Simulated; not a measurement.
The numbers below are computed, except where a source is named.
All-electron atom: La in [Xe] 5d1 6s2.

Level of theory: scalar-relativistic Kohn-Sham, BLYP, spin-unpolarised, spherical densities, point nucleus (a radial shooting solver on a logarithmic mesh with Libxc functionals).

Energy parts (hartree):
part                       energy
total                  -8494.0177
kinetic                 8985.4678
electron-nucleus      -20555.6277
Hartree                 3279.9588
exchange-correlation    -203.8166

Orbitals (lengths in bohr, moments of r in powers of bohr; r(max) is where P^2 peaks):
orbital  occ.  eigenvalue (hartree)   r(max)      <r^2>
1s          2             -1424.316  0.01608  0.0008536
2s          2             -226.7301  0.09094    0.01362
2p          6             -203.2159  0.07312    0.01084
3s          2             -48.47806   0.2604    0.09295
3p          6             -40.97125   0.2548    0.09298
3d         10             -30.18373   0.2100    0.07972
4s          2              -9.77659   0.6081     0.4828
4p          6              -7.33562   0.6352     0.5462
4d         10              -3.80511   0.6715     0.6837
5s          2              -1.42219    1.406      2.719
5p          6              -0.81365    1.584      3.696
5d          1              -0.10642    2.235      10.97
6s          2              -0.12938    3.775      22.18

The highest occupied level is 5d at -2.896 eV. Summed over all electrons, <r^2> = 95.66 bohr^2, which gives a Langevin (diamagnetic) susceptibility term of -75.8 x 10^-6 cm^3/mol. The density falls to 0.001 e/bohr^3 at r = 5.47 bohr.

Timing: the calculation behind this needed 0.12 s (wall time) on one thread (processor not recorded).
